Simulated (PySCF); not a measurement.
**CH6O4SiZn**

The system: CH6O4SiZn, a molecule; neutral, singlet. The structure, one conformer, was relaxed in the gas phase by PBE0-D3(BJ)/def2-SVP. No frequency run checks that it is a minimum.

SMILES: [CH3][Zn][O][Si](O)(O)O

```csv
atom,x (Å),y (Å),z (Å)
O1,-1.304,-1.107,2.211
Si2,-1.179,-0.915,0.579
O3,-2.582,-1.515,-0.056
O4,-0.980,0.752,0.362
O5,0.147,-1.425,-0.188
Zn6,1.116,0.102,-0.569
C7,2.428,1.408,-1.124
H8,-1.805,-1.876,2.497
H9,-2.496,-1.834,-0.959
H10,-1.423,1.362,0.958
H11,3.448,1.000,-1.050
H12,2.373,2.304,-0.486
H13,2.263,1.723,-2.165
```

Shieldings: GIAO PBE0/pcSseg-1. Shifts are against computed references at the same level: C TMS (σ 184.4 ppm), H TMS (σ 31.27 ppm), Si TMS (σ 352.0 ppm). Core levels by delta-SCF with SCAN, pcX-2 on the ionised atom and pcseg-1 elsewhere, spin-free X2C (2p3/2 is the spin-free 2p value less a third of a first-order spin-orbit splitting); from the vacuum level, for chosen atoms.

Question: Give the shieldings and core levels atom by atom.

Answer: 
```tsv
atoms	bonded to	σ (ppm)	δ (ppm)	core level (eV)
O1	1 Si + 1 H	286.7	-	1s 538.72
Si2	4 O	411.1	-59.1	2p3/2 108.15
O3	1 Si + 1 H	280.3	-	1s 538.69
O4	1 Si + 1 H	271.0	-	1s 538.84
O5	1 Si + 1 Zn	250.7	-	1s 536.66
Zn6	1 C + 1 O	1683.1	-	-
C7	1 Zn + 3 H	204.5	-20.1	-
H8	1 O	29.46	1.81	-
H9	1 O	29.46	1.80	-
H10	1 O	29.13	2.14	-
H11 H12 H13	1 C	31.57	-0.30	-
```

Values are those of this one static structure, with the three H of a rotating XH3 group averaged; atoms that internal rotation interchanges would show their mean in an NMR spectrum.

Question: Which of O1, O3, O4, O5 holds its core electrons tightest, and by how much against the loosest?

Answer: O4 (bonded to 1 Si + 1 H), by 2.18 eV over O5 (bonded to 1 Si + 1 Zn).

Question: By CAM-B3LYP/def2-SVPD (TDDFT singlets, Tamm-Dancoff triplets, ionisation by delta-SCF), where does absorption start, and what does vertical ionisation take?

Answer: The lowest singlet lies at 7.04 eV (f 0.183), the lowest triplet at 6.16 eV; vertical ionisation takes 10.49 eV.

The 3 runs behind this took 7.6 min in all, one thread each of Arm Neoverse V1 on a shared host, launched as `OMP_NUM_THREADS=1 python cluster_run.py task.json out`.
